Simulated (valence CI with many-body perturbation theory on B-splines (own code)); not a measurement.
# Level structure of Es XVIII

Level of theory: valence CI with perturbative core correlation (CI+MBPT): four valence electrons over a frozen Dirac-Fock core [Xe] 4f14 5d10, a basis of 8 s, 8 p, 9 d, 9 f, 6 g, 3 h, 2 i functions for each j, with the one-electron correlation potential Σ1 (screened to all orders), the two-electron term Σ2, the three-electron term Σ3, Breit, model QED; selected single and double excitations, second order for the rest, scaled by the run's own slope (own B-spline code, finite nucleus).

No measured levels were compared; by estimate terms of the open shell hold to a few per cent of their energy, and close levels can change places; configurations with another count of f electrons can be misplaced by thousands of cm⁻¹. Core correlation moves these levels by up to 20000 cm⁻¹, and in measured spectra 5 to 20 % of such shifts remained as error; rates that hang on mixing are uncertain with them.

Levels 1 to 45 of 81, with energies above the lowest level, (5f5/2^2 6s^2) J=4. "Leading %" is the weight of the configuration and term that name the level; weights of strongly mixed levels are sums over their largest components and can fall short. In the jj column 3d3/2^4 stands for four electrons in 3d with j = 3/2. Lifetimes count E1, E2, E3, M1 and M2 decay at the calculated energies, and are blank where another channel may lead or the interval is too uncertain; long ones can be off by a factor of two.

```csv
No.,Configuration,Term,J,E (cm⁻¹),Leading %,g,Second component,Lifetime,Leading jj
1,5f2.6s2,3H,4,0.0,82,0.836,15 % 5f2.6s2 1G,,5f5/2^2 6s^2 (97 %)
2,5f2.6s2,3F,2,7859,70,0.758,19 % 5f2.6s2 1D,9450 s,5f5/2^2 6s^2 (85 %)
3,5f2.6s2,3H,5,21112,99,1.032,,4.83 ms,5f5/2 5f7/2 6s^2 (99 %)
4,5f.6s2.6p,3G,3,22863,60,0.870,17 % 5f2.6s2 3F,59.3 ms,5f5/2 6s^2 6p1/2 (82 %)
5,5f2.6s2,1G,4,25232,43,1.066,36 % 5f2.6s2 3F,14.3 ms,5f5/2 5f7/2 6s^2 (92 %)
6,5f2.6s2,3F,3,27502,79,1.043,12 % 5f.6s2.6p 3G,8.33 ms,5f5/2 5f7/2 6s^2 (79 %)
7,5f2.6s2,3P,0,33947,72,,16 % 5f2.6s2 1S,3.38 s,5f5/2^2 6s^2 (81 %)
8,5f.6s2.6p,3F,2,34367,39,0.847,24 % 5f.6s2.6p 1D,43.0 ms,5f5/2 6s^2 6p1/2 (80 %)
9,5f2.6s2,3H,6,36400,79,1.131,20 % 5f2.6s2 1I,15.6 ms,5f5/2 5f7/2 6s^2 (57 %)
10,5f2.6s2,3P,2,43645,43,1.172,37 % 5f2.6s2 1D,5.83 ms,5f5/2 5f7/2 6s^2 (77 %)
11,5f2.6s2,3F,4,49780,62,1.156,27 % 5f2.6s2 1G,3.64 ms,5f7/2^2 6s^2 (89 %)
12,5f2.6s2,3P,1,49950,99,1.500,,11.9 ms,5f5/2 5f7/2 6s^2 (99 %)
13,5f.6s2.6p,3D,3,51864,49,1.187,31 % 5f.6s2.6p 3F,12.3 ms,5f7/2 6s^2 6p1/2 (96 %)
14,5f2.6s2,1I,6,55961,79,1.033,20 % 5f2.6s2 3H,4.26 ms,5f7/2^2 6s^2 (57 %)
15,5f.6s2.6p,3G,4,58303,36,1.075,23 % 5f.6s2.6p 3F,1.97 ms,5f7/2 6s^2 6p1/2 (82 %)
16,6s2.6p2,3P,0,68302,55,,24 % 6s2.6p2 1S,16.4 ms,6s^2 6p1/2^2 (78 %)
17,5f2.6s2,3P,2,68348,53,1.255,41 % 5f2.6s2 1D,2.88 ms,5f7/2^2 6s^2 (93 %)
18,5f2.6s2,1S,0,107410,81,,9 % 5f2.6s2 3P,1.00 ms,5f7/2^2 6s^2 (76 %)
19,5f3.6s,5I°,4,200430,76,0.643,17 % 5f3.6s 3H°,27.9 ns,5f5/2^3 6s (80 %)
20,5f3.6s,5I°,5,208350,67,0.927,15 % 5f3.6s 3H°,25.6 ns,5f5/2^3 6s (64 %)
21,5f2.6s.6p,5I°,4,215050,57,0.708,21 % 5f2.6s.6p 3H°,2.46 ns,5f5/2^2 6s 6p1/2 (92 %)
22,5f3.6s,5F°,1,217250,51,0.297,29 % 5f3.6s 3D°,3.73 ns,5f5/2^3 6s (73 %)
23,5f3.6s,5F°,2,218310,19,1.075,17 % 5f3.6s 3D°,16.0 ns,5f5/2^3 6s (50 %)
24,5f3.6s,5I°,6,221730,86,1.072,6 % 5f3.6s 3H°,78.1 ns,5f5/2^2 5f7/2 6s (83 %)
25,5f3.6s,5G°,2,222630,28,0.627,21 % 5f2.6s.6p 5G°,2.38 ns,5f5/2^3 6s (48 %)
26,5f3.6s,5I°,5,228700,26,1.015,19 % 5f3.6s 3I°,13.2 ns,5f5/2^2 5f7/2 6s (62 %)
27,5f3.6s,5G°,3,230510,42,1.008,12 % 5f3.6s 3F°,1.97 ns,5f5/2^3 6s (49 %)
28,5f2.6s.6p,5I°,5,230610,46,0.963,11 % 5f2.6s.6p 5H°,532 ps,5f5/2^2 6s 6p1/2 (69 %)
29,5f3.6s,5S°,2,231050,36,1.396,22 % 5f3.6s 5F°,9.23 ns,5f5/2^2 5f7/2 6s (63 %)
30,5f3.6s,5F°,3,231970,56,1.165,11 % 5f2.6s.6p 5G°,7.39 ns,5f5/2^2 5f7/2 6s (67 %)
31,5f3.6s,3G°,4,232520,26,1.027,19 % 5f3.6s 3H°,10.6 ns,5f5/2^2 5f7/2 6s (74 %)
32,5f3.6s,5I°,7,232710,82,1.154,12 % 5f3.6s 3K°,182 ns,5f5/2 5f7/2^2 6s (51 %)
33,5f3.6s,5G°,2,234930,41,0.606,20 % 5f2.6s.6p 5G°,5.35 ns,5f5/2^2 5f7/2 6s (32 %)
34,5f2.6s.6p,5H°,3,238210,44,0.670,37 % 5f2.6s.6p 3G°,397 ps,5f5/2^2 6s 6p1/2 (88 %)
35,5f3.6s,3I°,5,238290,45,1.045,16 % 5f3.6s 5F°,7.83 ns,5f5/2^2 5f7/2 6s (83 %)
36,5f3.6s,5F°,4,240310,19,1.063,16 % 5f2.6s.6p 5H°,650 ps,5f5/2^2 6s 6p1/2 (42 %)
37,5f3.6s,5F°,1,241900,37,0.728,15 % 5f3.6s 3P°,1.62 ns,5f5/2^2 5f7/2 6s (68 %)
38,5f3.6s,5F°,4,242060,28,1.090,12 % 5f3.6s 3H°,913 ps,5f5/2^2 6s 6p1/2 (36 %)
39,5f3.6s,5I°,8,242160,70,1.206,26 % 5f3.6s 3K°,36.1 ms,5f5/2 5f7/2^2 6s (46 %)
40,5f3.6s,5F°,2,242710,20,1.169,16 % 5f3.6s 5S°,1.50 ns,5f5/2^2 5f7/2 6s (53 %)
41,5f3.6s,3K°,6,243240,39,1.003,27 % 5f3.6s 3I°,9.05 ns,5f5/2^2 5f7/2 6s (80 %)
42,5f2.6s.6p,5G°,5,243630,17,1.077,17 % 5f2.6s.6p 5H°,1.19 ns,5f5/2 5f7/2 6s 6p1/2 (64 %)
43,5f3.6s,5G°,3,244380,32,0.963,22 % 5f2.6s.6p 5G°,908 ps,5f5/2^2 5f7/2 6s (46 %)
44,5f3.6s,5G°,4,244860,52,1.075,10 % 5f3.6s 3H°,6.07 ns,5f5/2^2 5f7/2 6s (66 %)
45,5f3.6s,3G°,3,246440,26,1.008,13 % 5f2.6s.6p 5G°,2.77 ns,5f5/2^2 5f7/2 6s (54 %)
```

Where two levels of one J and parity lie close, their mixing, g and order are uncertain.

The ionisation energy to 5f.6s2 2F°_5/2 of the next ion comes out as 331.59 eV (NIST: 342 ± 17 eV (theoretical)). All 81 levels together are meant to be complete up to 267650 cm⁻¹.

The run behind this took 9.9 min on one thread of Intel Xeon at 2.3 GHz. The host was shared with other jobs.
